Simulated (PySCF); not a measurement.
Vertical excitations of a molecule C₄H₄N₂ from PySCF with TDDFT-PBE/def2-SVPD, as energy in eV (oscillator strength): 3.75 (0.003), 3.94 (0.000), 5.02 (0.000), 5.21 (0.004), 5.67 (0.029), 6.10 (0.000), 6.53 (0.038), 6.91 (0.019), 6.95 (0.022), 7.24 (0.010). Lowest triplet (TDA): 3.31 eV. Coordinates come from a PBE0-D3(BJ)/def2-SVP optimisation. Other conformers were not sampled.

**Question.** Identify the compound among the candidates.
(A) c1cncnc1
(B) C=C/C=N/C#N
(C) C=C/N=C\C#N
(D) c1cnccn1

**Answer.** A, c1cncnc1
